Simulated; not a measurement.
A geometry optimisation was started from the structure below. C2H5FSi2 (intended: SMILES FC1=C([SiH3])[SiH2]1), torsions set: Si5-C3-Si4-H6 = 180 deg.

```xyz
10

F     -1.7470    -2.1281    -0.7806
C     -1.2551    -0.9418    -0.3416
C     -0.0877    -0.1270    -0.0467
Si     1.7476     0.0082    -0.0110
Si    -1.6036     0.6412     0.2523
H      2.3380    -1.2517    -0.4862
H      2.1904     0.2714     1.3661
H      2.1723     1.1118    -0.8847
H     -1.8675     0.7493     1.6947
H     -1.8873     1.6667    -0.7624
```
Charge 0, spin multiplicity 1.

The numbers are results of B3LYP (VWN5)/def2-TZVP, restricted, not measurements.

After 12 energy evaluations the energy has fallen by 24.8 kcal/mol and the intended bonds are there. The end point (Cs): minimum. The set torsions now read 180°.

Final geometry:
```xyz
10

F     -1.2765    -2.0958    -0.7723
C     -1.1291    -0.8537    -0.3097
C     -0.0727    -0.0993    -0.0365
Si     1.7791    -0.1062    -0.0540
Si    -1.7038     0.7338     0.2877
H      2.3143    -1.3986    -0.5409
H      2.2743     0.1443     1.3199
H      2.2561     0.9861    -0.9343
H     -2.2116     0.9177     1.6635
H     -2.2300     1.7717    -0.6236
```

Bonds are judged by distance (1.2 times the sum of covalent radii, 1.32 for bridging hydrogen, 1.5 where pieces are held stiffly; atoms across a flat four-ring of two O, N, S or halogen bridges, and doubly bridged s-block atoms, are not joined).
